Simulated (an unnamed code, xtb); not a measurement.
One start relaxed at several levels (xtb for GFN2-xTB, else the unnamed code in def2-TZVP with def2 ECPs; the unnamed code runs restricted): W(O)3 (intended: SMILES [O]=[W](=[O])=[O]), all coordinates scaled by 0.88.

```xyz
4

W     -0.0007     0.0018     0.0015
O      0.0553     0.5605    -1.4148
O      1.1103     0.3252     0.9928
O     -1.1649    -0.8874     0.4204
```
Charge 0, spin multiplicity 1.

The start has about D3h symmetry, which a relaxation tends to keep; saddle points are then followed down their imaginary modes, and whether a run stops on one can hang on numerical noise. Bonds are judged by distance (1.2 times the sum of covalent radii, 1.32 for bridging hydrogen, 1.5 where pieces are held stiffly; atoms across a flat four-ring of two O, N, S or halogen bridges, and doubly bridged s-block atoms, are not joined).

```csv
level,first stationary point,lowering from it (kcal/mol),final structure,point group,O–W bonds (Å),lowest mode (cm⁻¹),"rough cost (core-s, shared machine)"
GFN2-xTB,"first-order saddle, 72i cm⁻¹",0.5,same bonds,C3v,1.734,98,-
PBE,minimum,0.0,same bonds,C3v,1.737,293,30
PBE0,minimum,0.0,same bonds,C3v,[?],[?],40
```

Question: Estimate the withheld PBE0 entries.

Answer: 
- PBE0, O–W bonds (Å): 1.716
- PBE0, lowest mode (cm⁻¹): 286

Spin–orbit coupling is left out, which matters for heavy atoms.
